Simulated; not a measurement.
Reactions of `C#CCCF`.

Gas-phase electronic energies from the program, PBE0-D4/def2-TZVP geometries. CBS: MP2 limit from def2 TZ/QZ plus the TZ coupled-cluster correction, frozen cores. This one scheme is used for every species, atoms too. No spin–orbit coupling; open shells (•) take unrestricted orbitals. Spin–orbit coupling would lower the free atoms: a little for C, F. One conformer a species, not always the lowest.

**Question.** Order these by ΔE at CCSD(T)/CBS, lowest first. (An estimate is asked.)
A. `C#CCCF` + `CCO` → `C#COCC` + `CCF`
B. `C#CCCF` → 4 C• + F• + 5 H•
C. `C#CCCF` + H₂ → `C#CCC` + H–F
D. `C#CCCF` + `FCCF` → `FCC(F)CF` + `C#CC`
E. `C#CCCF` → `C#CC` + `[CH]F`
F. `C#CCCF` + HCl → `C#CCCCl` + H–F
G. `C#CCCF` + `FC[SiH2]F` → `C#C[SiH](F)CF` + `CCF`

**Answer.** C (-108.5 kJ/mol), G (-70.4 kJ/mol), F (-29.2 kJ/mol), D (-11.5 kJ/mol), A (+55.8 kJ/mol), E (+366.5 kJ/mol), B (+4198.5 kJ/mol).

Largest T1 diagnostic: 0.018, for `[CH]F`.

Wall-clock times of runs on species here: PBE0-D4/def2-TZVP vibrational analysis (13 runs), 0.15 s to 2.7 min each. They ran on 2 to 4 threads of Arm Neoverse V1 or Arm Neoverse V2 (where recorded). Some shared hosts; development build.
